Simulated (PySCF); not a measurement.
Isomers of C5H8BFO2, one conformer each; single-point electronic energies without zero-point terms and without any empirical dispersion term.

Computed with PySCF at PBE0/pcSseg-1, non-relativistic, each on one gas-phase PBE0-D3(BJ)/def2-SVP geometry that isn't relaxed in the solvent. The solvent is an IEF-PCM continuum (cavity from Bondi-type radii × 1.2). The model holds no explicit solvent molecules, cavitation or dispersion.

```tsv
isomer	relative energy, gas (kJ/mol)	dipole (D)
`OB(O)C1=C[C@@H](F)CC1`	0.0	1.25
`F[C@@H]1COB(C2CC2)O1`	67.2	1.60
`C=C(/C=C\F)CB(O)O`	77.7	1.83
`C=C[C@@H]1COBO[C@@H]1F`	98.2	2.89
`F[C@@H]1C[C@@H]1B1OCCO1`	112.7	1.67
`CC[B@@H-]1OC(F)=CC=[O+]1`	155.6	3.50
```

Task: How do the relative energies look in methanol (ε = 32.61)?

Result: 
| isomer | relative energy, solvent (kJ/mol) | E(solvent) − E(gas) (kJ/mol) | dipole in solvent (D) |
| --- | --- | --- | --- |
| `OB(O)C1=C[C@@H](F)CC1` | 0.0 | -34.6 | 1.49 |
| `F[C@@H]1COB(C2CC2)O1` | 79.4 | -22.4 | 2.04 |
| `C=C(/C=C\F)CB(O)O` | 82.4 | -30.0 | 2.33 |
| `C=C[C@@H]1COBO[C@@H]1F` | 111.6 | -21.2 | 3.57 |
| `F[C@@H]1C[C@@H]1B1OCCO1` | 121.3 | -26.0 | 2.01 |
| `CC[B@@H-]1OC(F)=CC=[O+]1` | 170.2 | -20.0 | 4.60 |

The order is unchanged. Conformers: `[OH:1][B:2]([OH:3])[C:4]1=[CH:5][C@@H:6]([F:7])[CH2:8][CH2:9]1` with H–O1–B2–O3 0°, O1–B2–O3–H 177°, C4–C5–C6–F7 -136°, C5–C6–C8–C9 23°, C6–C8–C9–C4 -23°, B2–C4–C9–C8 -168°; `[F:1][C@@H:2]1[CH2:3][O:4][B:5]([CH:6]2[CH2:7][CH2:8]2)[O:9]1` with O4–B5–C6–C7 -143°, F1–C2–C3–O4 -102°, C2–C3–O4–B5 -10°, C3–O4–B5–C6 -178°, B5–C6–C7–C8 -108°; `[CH2:1]=[C:2](/[CH:3]=[CH:4]\[F:5])[CH2:6][B:7]([OH:8])[OH:9]` with C1–C2–C3–C4 178°, C1–C2–C6–B7 100°, C2–C6–B7–O8 83°, C6–B7–O8–H 2°, C6–B7–O9–H 178°; `[CH2:1]=[CH:2][C@@H:3]1[CH2:4][O:5][BH:6][O:7][C@@H:8]1[F:9]` with C1–C2–C3–C4 -112°, C2–C3–C4–O5 -174°, C3–C4–O5–B6 24°, C4–O5–B6–O7 0°, O5–B6–O7–C8 5°; `[F:1][C@@H:2]1[CH2:3][C@@H:4]1[B:5]1[O:6][CH2:7][CH2:8][O:9]1` with C3–C4–B5–O6 -16°; `[CH3:1][CH2:2][B@@H-:3]1[O:4][C:5]([F:6])=[CH:7][CH:8]=[O+:9]1` with C1–C2–B3–O4 59°. `OB(O)C1=C[C@@H](F)CC1` gains most from the continuum, while `CC[B@@H-]1OC(F)=CC=[O+]1` has the largest gas-phase dipole. The gains span 14.6 kJ/mol, the gas-phase energies 155.6 kJ/mol.

Timing: 12 timed runs behind this (PBE0/pcSseg-1 NMR shielding; inputs of 17 atoms) took 21 to 36 s of wall time each (median 28 s), on one thread of Arm Neoverse V1 or Arm Neoverse V2. The hosts were shared with other jobs, which can slow a run.
